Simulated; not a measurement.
Species: Be+. Configuration: [He] 2s1 (the NIST ground configuration).

All-electron calculation, scalar-relativistic Kohn-Sham, exchange-only r2SCAN, spin-unpolarised, spherical densities, finite nucleus; meta-GGA in the generalised Kohn-Sham scheme; Fermi nuclear charge, rms radius 2.519 fm; without spin polarisation the odd electron is poorly described. Program: a radial shooting solver on a logarithmic mesh with Libxc functionals.

Energy parts (eV):
total: -387.393
kinetic: 387.542
electron-nucleus: -865.923
Hartree: 157.720
exchange: -66.732

Orbitals (lengths in bohr, moments of r in powers of bohr; <r^-3> diverges for s and p1/2):
\begin{tabular}{lrrr}
orbital & occ. & eigenvalue (eV) & <r^-3> \\ \hline
1s & 2 & -119.7095 & - \\
2s & 1 & -13.0485 & - \\
2p & 0 & -8.4434 & 0.4413 \\
\end{tabular}

The highest occupied level is 2s at -13.048 eV. Summed over all electrons, <r^2> = 6.957 bohr^2, which gives a Langevin (diamagnetic) susceptibility term of -5.51 x 10^-6 cm^3/mol. The density falls to 0.001 e/bohr^3 at r = 3.51 bohr.

Timing: the run behind this took 0.05 s on one thread (processor not recorded).
